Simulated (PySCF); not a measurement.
NICS in rings of unrelated molecules.

NICS is the negative of the GIAO shielding at a point without a nucleus: at the ring centre (0) and 1 Å above and below it (1); zz is the component along the ring normal. Level: GIAO PBE0/pcSseg-1 (PySCF, non-relativistic, gas phase) on the GFN2-xTB geometries, one conformer each. Atom numbers follow the mapped SMILES.

Task: Order these rings by mean NICS(1)zz, lowest (most negative) first (ppm).
A. ring C2–C3–N4–C5–C6–N7 in `[Cl:1][c:2]1[cH:3][n:4][cH:5][cH:6][n:7]1`
B. ring C2–C3–P4–C5 in `[F:1][CH:2]1[CH2:3][PH:4][CH2:5]1`
C. ring C4–C5–C6–S7–S8–C9 in `[CH3:1][O:2][CH2:3][C@@H:4]1[CH2:5][CH2:6][S:7][S:8][CH2:9]1`
D. ring C9–C10–C11 in `[CH3:1][C@@H:2]([O:3][CH:4]=[O:5])[C:6](=[O:7])[O:8][CH:9]1[CH2:10][CH2:11]1`
E. ring C3–C4–C5–S6–C9 in `[CH:1]#[C:2][C@@H:3]1[CH:4]=[CH:5][S:6](=[O:7])(=[O:8])[CH2:9]1`
F. ring C3–C4–C5–C6–C9 in `[CH3:1][CH2:2][C@@H:3]1[CH2:4][CH:5]=[C:6]([CH2:7][OH:8])[CH2:9]1`
G. ring C2–C3–C4–C5–P6–C7 in `[CH3:1][c:2]1[cH:3][cH:4][cH:5][p:6][c:7]1[CH:8]=[O:9]`

Result: A (-27.1), G (-25.5), D (-20.9), E (-3.1), F (-0.8), B (2.4), C (5.2).

```
                  SMILES                                                     ring  NICS(0)  NICS(1)  NICS(1)zz  HOMA  rms pucker (Å)  ring atoms with four or more neighbours
              Clc1cnccn1      6-membered ring with 2 N; formal bonds all aromatic     -6.5    -10.9      -27.1  0.99            0.00                                        0
            Cc1cccpc1C=O        6-membered ring with P; formal bonds all aromatic     -7.2    -10.4      -25.5  0.90            0.00                                        0
C[C@@H](OC=O)C(=O)OC1CC1           3-membered carbocycle; formal bonds all single    -39.7     -8.0      -20.9     –            0.00                                        3
C#C[C@@H]1C=CS(=O)(=O)C1  5-membered ring with S; formal bonds 1 double, 4 single     -4.3     -3.4       -3.1     –            0.12                                        3
     CC[C@@H]1CC=C(CO)C1   5-membered carbocycle; formal bonds 1 double, 4 single     -1.7     -2.8       -0.8     –            0.09                                        3
                 FC1CPC1          4-membered ring with P; formal bonds all single     -4.2     -3.0        2.4     –            0.14                                        3
        COC[C@@H]1CCSSC1        6-membered ring with 2 S; formal bonds all single     -2.1     -1.6        5.2     –            0.32                                        4
```

NICS(0) gives another order. The isotropic NICS(1) gives another order. HOMA uses Krygowski's 1993 parameters; it is left out where a ring has a four-coordinate atom, a triple bond, no multiple bond or a kind of bond without parameters. NICS(1) and NICS(1)zz are means over the two faces.

Time and hardware: 7 timed runs behind this (PBE0/pcSseg-1 NMR shielding; inputs of 10 to 23 atoms) needed 8.8 s to 2.3 min of wall time each (median 42 s), on one thread of various Arm Neoverse and Intel Xeon processors (where recorded). Some hosts were shared, so the times are rough.
